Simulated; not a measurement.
Neutral nobelium inside a hard spherical wall (all orbitals vanish at R), configuration held at [Rn] 5f14 7s2 and not refilled when levels cross. Calculated with a radial shooting solver on a logarithmic mesh with Libxc functionals: scalar-relativistic Kohn-Sham, PBE, spin-unpolarised, spherical densities, point nucleus. Eigenvalues in eV, with the zero of energy where the potential of the charges vanishes at infinity; a dash marks a level that is unbound or too diffuse for the functional's potential to be trusted. A positive occupied level is held by the wall or, in an anion where self-interaction has pushed it up, behind a barrier. The pressure on the wall is -dE/dV.

| R (bohr) | E (hartree) | kinetic (hartree) | e(6s) | e(6p) | e(5f) | e(7s) | e(7p, empty) | e(6d, empty) | pressure (GPa) |
|---|---|---|---|---|---|---|---|---|---|
| free | -36592.4932 | 45546.736 | -64.007 | -25.603 | -5.779 | -4.128 | -0.788 | - | 0 |
| 15 | -36592.4932 | 45546.736 | -64.006 | -25.602 | -5.778 | -4.127 | -0.759 | -0.231 | < 0.0001 |
| 12 | -36592.4930 | 45546.739 | -63.989 | -25.585 | -5.761 | -4.114 | -0.646 | -0.173 | 0.00304 |
| 10 | -36592.4917 | 45546.752 | -63.906 | -25.503 | -5.679 | -4.045 | -0.362 | -0.029 | 0.0340 |
| 8 | -36592.4825 | 45546.826 | -63.541 | -25.144 | -5.320 | -3.707 | 0.559 | 0.455 | 0.386 |
| 4 | -36591.7938 | 45550.066 | -57.312 | -19.323 | 1.005 | 7.764 | 21.328 | 9.212 | 131 |
| 3.5 | -36591.1122 | 45553.145 | -53.838 | -16.035 | 4.748 | 16.431 | 34.901 | 14.484 | 383 |
| 3 | -36589.4728 | 45560.392 | -47.474 | -9.556 | 11.877 | 34.223 | 60.604 | 24.591 | 1320 |
| 1.5 | -36509.4147 | 45851.453 | 100.87 | 181.21 | 148.18 | 490.36 | 601.75 | 279.65 | 257000 |

Run times: 9 timed runs behind this took 0.19 to 0.25 s of wall time each (median 0.23 s), on one thread (processor not recorded).
